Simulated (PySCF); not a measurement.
Finite-field polarisability of O(2+) (oxygen, charge +2)

[He] 2s2 2p2, high-spin 3P determinant. All numbers are calculated (PySCF 2.14, the non-relativistic Hamiltonian (point nucleus), in dyall-av2z). Frozen: 1s2. Energy changes in a uniform field (μhartree):

| axis | F (au) | HF | MP2 | CCSD | CCSD(T) |
| --- | --- | --- | --- | --- | --- |
| x | 0.01 | -95.779 | -87.749 | -86.575 | -86.652 |
| x | 0.02 | -383.094 | -351.031 | -346.312 | -346.616 |
| y | 0.011 | -105.409 | -100.063 | -97.829 | -97.847 |
| y | 0.022 | -421.614 | -400.251 | -391.318 | -391.388 |

By symmetry the remaining axis equals y.

Problem. Derive α along x at CCSD(T) from the two fields.

Solution. With ΔE = −αF²/2 − γF⁴/24, α = −(16 ΔE(F) − ΔE(2F))/(6F²) = 1.733 bohr³.

Problem. And the mean polarisability at each level?

Solution. The components xx, yy, zz at CCSD(T) are 1.733, 1.617, 1.617, the third axis being equal by symmetry to one of the two computed. Means: HF 1.800, MP2 1.688, CCSD 1.655, CCSD(T) 1.656 bohr³.

A double-zeta set is small for polarisabilities.
